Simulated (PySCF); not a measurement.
How do the members of this family differ from one of them?

PySCF, CAM-B3LYP/def2-SVPD, density fitting, gas phase; each molecule at its own PBE0-D3(BJ)/def2-SVP geometry, one conformer. Singlet excitations by full TDDFT with frozen cores, triplets by Tamm–Dancoff TDDFT and ionisation energies by ΔSCF, from the lowest of the holes tried. 

Torsions of the conformers computed, which needn't be the lowest (atom-mapped SMILES):
- `[Cl:1][B:2]([Cl:3])[c:4]1[cH:5][cH:6][cH:7][o:8]1`: Cl1–B2–C4–C5 0°
- `[H]/[N:1]=[CH:2]\[c:3]1[cH:4][cH:5][cH:6][o:7]1`: N1–C2–C3–C4 0°
- `[O:1]=[S:2](=[O:3])([OH:4])[c:5]1[cH:6][cH:7][cH:8][o:9]1`: O1–S2–C5–C6 -134°, H–O4–S2–O1 -15°
- `[CH2:1]=[CH:2][c:3]1[cH:4][cH:5][cH:6][o:7]1`: C1–C2–C3–C4 180°
- `[cH:1]1[cH:2][o:3][c:4](-[c:5]2[cH:6][cH:7][cH:8][o:9]2)[cH:10]1`: O3–C4–C5–C6 0°
- `[F:1][CH:2]([F:3])[c:4]1[cH:5][cH:6][cH:7][o:8]1`: F1–C2–C4–C5 70°
- `[CH3:1][C:2](=[O:3])[O:4][c:5]1[cH:6][cH:7][cH:8][o:9]1`: C1–C2–O4–C5 179°, C2–O4–C5–C6 0°
- `[CH3:1][C:2](=[S:3])[c:4]1[cH:5][cH:6][cH:7][o:8]1`: C1–C2–C4–C5 179°
- `[CH3:1][N:2]([CH3:3])[c:4]1[cH:5][cH:6][cH:7][o:8]1`: C1–N2–C4–C5 -5°
- `[F:1][CH:2]([F:3])[O:4][c:5]1[cH:6][cH:7][cH:8][o:9]1`: F1–C2–O4–C5 -79°, C2–O4–C5–C6 -179°
- `[CH3:1][CH2:2][O:3][c:4]1[cH:5][cH:6][cH:7][o:8]1`: C1–C2–O3–C4 73°, C2–O3–C4–C5 -163°

The conformers of `c1coc(N2CCCC2)c1` aren't listed.

Reference: `Bc1ccco1`, with HOMO energy -8.48 eV, LUMO energy -0.90 eV, lowest singlet excitation 4.94 eV, lowest triplet excitation 3.13 eV, mean polarisability 66.3 au and vertical ionisation energy 9.29 eV.

Changes against it:

```
         molecule  Δ HOMO energy (eV)  Δ LUMO energy (eV)  Δ lowest singlet excitation (eV)  Δ lowest triplet excitation (eV)  Δ mean polarisability (au)  Δ vertical ionisation energy (eV)
       C=Cc1ccco1               +1.11               +1.01                             +0.04                             -0.18                       +11.4                              -1.18
c1coc(-c2ccco2)c1               +1.49               +1.07                             -0.31                             -0.19                       +36.5                              -1.66
     FC(F)c1ccco1                0.00               +1.48                             +1.18                             +0.77                        -5.4                              +0.04
       C#Cc1ccco1               +0.76               +1.09                             +0.25                             +0.18                        +7.7                              -0.79
 c1coc(N2CCCC2)c1               +2.26               +2.10                             -0.08                             +0.58                       +37.7                              -2.47
   CC(=O)Oc1ccco1               +0.75               +1.52                             +0.63                             +0.78                       +12.9                              -0.78
    CC(=S)c1ccco1               +0.79               -0.61                             -2.63                             -1.22                       +36.1                              -1.05
      CC#Cc1ccco1               +1.12               +1.39                             +0.20                             +0.18                       +24.1                              -1.22
     CN(C)c1ccco1               +1.96               +2.16                             +0.14                             +0.60                       +17.3                              -2.10
    FC(F)Oc1ccco1               +0.63               +2.07                             +1.09                             +0.82                        -0.7                              -0.60
       CCOc1ccco1               +1.35               +2.24                             +0.82                             +0.75                       +10.5                              -1.39
```

Rows whose labels were lost:

```tsv
row	Δ HOMO energy (eV)	Δ LUMO energy (eV)	Δ lowest singlet excitation (eV)	Δ lowest triplet excitation (eV)	Δ mean polarisability (au)	Δ vertical ionisation energy (eV)
P	+0.33	+0.49	-0.09	+0.01	+3.7	-0.35
Q	-0.11	-0.14	-0.08	+0.09	+25.9	0.00
R	-0.54	+0.67	+0.94	+0.68	+11.4	+0.48
```

**Question.** Which row belongs to which of `ClB(Cl)c1ccco1`, `[H]/N=C\c1ccco1` and `O=S(=O)(O)c1ccco1`?

**Answer.** P = `[H]/N=C\c1ccco1`, Q = `ClB(Cl)c1ccco1` and R = `O=S(=O)(O)c1ccco1`. P and Q are told apart most clearly by the mean polarisability (+3.7 against +25.9 au); P and R are told apart most clearly by the lowest singlet excitation (-0.09 against +0.94 eV); Q and R are told apart most clearly by the mean polarisability (+25.9 against +11.4 au); P comes close to the labelled row of `C#Cc1ccco1` in every column.

**Question.** Fit a straight line for the change of the LUMO energy against that of the lowest triplet excitation over the labelled rows, and test it on P, Q and R.

**Answer.** Over the 11 labelled rows the slope is 1.2 eV/eV, the intercept +1.08 eV, r = 0.92 and the standard error 0.33 eV. P: predicted +1.09, computed +0.49 eV; Q: predicted +1.18, computed -0.14 eV; R: predicted +1.89, computed +0.67 eV. The mean miss is 1 eV, against 1.1 eV for guessing the labelled rows' mean: the line is of no use for them.

Timing: 15 timed runs behind this (TDDFT CAM-B3LYP/def2-SVPD; inputs of 11 to 21 atoms) took 42 s to 3.3 min of wall time each (median 76 s), on one thread of Arm Neoverse V2 (where recorded). Some hosts were shared, so the times are rough.
